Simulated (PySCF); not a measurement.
Compound: cyclo-(Me2GeO)2, C4H12Ge2O2.
Cartesian coordinates in Å at the PBE0-D3(BJ)/def2-SVP level; atoms count from 1:
```xyz
20
C4H12Ge2O2 angstrom
Ge    -0.5562   -0.7700    0.9030
C     -1.1033   -2.5924    0.5380
C     -0.8917   -0.1783    2.7170
O      1.1310   -0.4175    0.3414
Ge     0.5426    0.7673   -0.8972
C      0.8845    0.1870   -2.7140
C      1.0835    2.5892   -0.5196
O     -1.1448    0.4083   -0.3423
H     -0.8998   -2.8379   -0.5131
H     -0.5501   -3.2901    1.1839
H     -2.1793   -2.7123    0.7331
H     -0.3037   -0.7805    3.4254
H     -0.6117    0.8783    2.8255
H     -1.9582   -0.2922    2.9617
H      0.2952    0.7878   -3.4224
H      0.6089   -0.8706   -2.8242
H      1.9512    0.3060   -2.9551
H      0.4902    3.2917   -1.1235
H      2.1473    2.7285   -0.7628
H      0.9268    2.8118    0.5446
```

Method used: PySCF, TDDFT wB97X-D/def2-SVPD, vertical, gas phase, core orbitals frozen in the response. Relativistic effects, spin–orbit coupling among them, are left out although an element past zinc is present.

Ground-to-excited transition dipoles (e·a0, same axes as the geometry; the sign carries no meaning), for the states with f of 0.002 or more among the lowest 12:

| state | E (hartree) | μx | μy | μz |
| --- | --- | --- | --- | --- |
| S2 | 0.2631 | 0.067 | 0.755 | 0.686 |
| S4 | 0.2771 | -0.026 | -0.299 | -0.271 |
| S5 | 0.2832 | -0.609 | 0.224 | -0.181 |
| S11 | 0.3162 | 0.016 | 0.185 | 0.161 |
| S12 | 0.3212 | 0.628 | 0.881 | -1.032 |

Question: What oscillator strength does each state have?

Answer: f = (2/3) ΔE |μ|² with ΔE in hartree (27.2114 eV).

```tsv
state	|μ|² (au)	|μ| (D)	f
S2	1.046	2.60	0.183
S4	0.164	1.03	0.030
S5	0.454	1.71	0.086
S11	0.060	0.62	0.013
S12	2.237	3.80	0.479
```

Question: What angle do the transition dipoles of S5 and S12 make?

Answer: |cos θ| = |μa·μb| / (|μa| |μb|) = 0.00, so θ ≈ 90° (taken between 0 and 90°, since the signs are arbitrary).

Question: What peak molar absorption coefficient would the strongest computed level give as a lone Gaussian band 0.3 eV wide at half height?

Answer: ε(max) = 2.175×10⁸ f / FWHM, with the width in cm⁻¹. S12: 2.175×10⁸ × 0.4789 / 2420 ≈ 43000 L mol⁻¹ cm⁻¹.

One conformer stands for the species.

Cost: the TDDFT wB97X-D/def2-SVPD run behind this (20 atoms in its input) took 83 s of wall time on 2 threads of Intel Xeon Platinum 8581C, with a peak memory of 2 GiB. The host was shared with other jobs, which can slow a run.
